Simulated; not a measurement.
Species: the americium ion Am30+. Configuration: [Kr] 4d10 4f14 5s2 5p3.

Calculated with a radial shooting solver on a logarithmic mesh with Libxc functionals: scalar-relativistic Kohn-Sham, exchange-only LDA, spin-polarised, spherical densities, point nucleus; open shells are filled with parallel spins first (spin-orbit coupling, left out, can overturn this in heavy ions).

Energy parts (hartree):
| part | energy |
|---|---|
| total | -29976.2271 |
| kinetic | 35893.3806 |
| electron-nucleus | -74378.5081 |
| Hartree | 8952.2994 |
| exchange | -443.3990 |

Orbitals (lengths in bohr, moments of r in powers of bohr):
orbital,occ.,eigenvalue (hartree),<r^2>,<r^4>,<r>
1s up,1,-4646.611,0.0002383,1.642e-07,0.01299
1s down,1,-4646.567,0.0002383,1.642e-07,0.01299
2s up,1,-905.3005,0.003546,0.00002212,0.05453
2s down,1,-905.2746,0.003546,0.00002212,0.05453
2p up,3,-748.5519,0.003230,0.00002087,0.05131
2p down,3,-748.5174,0.003231,0.00002087,0.05131
3s up,1,-253.8427,0.02269,0.0007765,0.1407
3s down,1,-253.8142,0.02269,0.0007764,0.1407
3p up,3,-210.6714,0.02465,0.0009494,0.1457
3p down,3,-210.6407,0.02465,0.0009494,0.1457
3d up,5,-175.3282,0.02054,0.0007332,0.1326
3d down,5,-175.2989,0.02054,0.0007331,0.1326
4s up,1,-87.87006,0.1028,0.01504,0.3019
4s down,1,-87.82206,0.1027,0.01501,0.3018
4p up,3,-73.65975,0.1204,0.02093,0.3258
4p down,3,-73.60499,0.1202,0.02084,0.3256
4d up,5,-60.13673,0.1290,0.02516,0.3353
4d down,5,-60.07446,0.1286,0.02498,0.3348
4f up,7,-46.12210,0.1214,0.02495,0.3239
4f down,7,-46.05811,0.1207,0.02462,0.3232
5s up,1,-40.78145,0.3799,0.1954,0.5842
5s down,1,-40.50074,0.3782,0.1939,0.5827
5p up,3,-35.65036,0.4505,0.2757,0.6353
5p down,0,-35.34271,0.4494,0.2749,0.6343
5d up,0,-30.33463,0.5234,0.3778,0.6827
5d down,0,-30.02142,0.5235,0.3789,0.6825
6s up,0,-23.73107,1.044,1.441,0.9693
6s down,0,-23.52467,1.054,1.467,0.9742

The highest occupied level is 5p up at -970.10 eV. Spin moment in Bohr magnetons: 3. Summed over all electrons, <r^2> = 6.445 bohr^2, which gives a Langevin (diamagnetic) susceptibility term of -5.1 x 10^-6 cm^3/mol.

Timing: the run behind this needed 0.29 s (wall time) on one thread (processor not recorded).
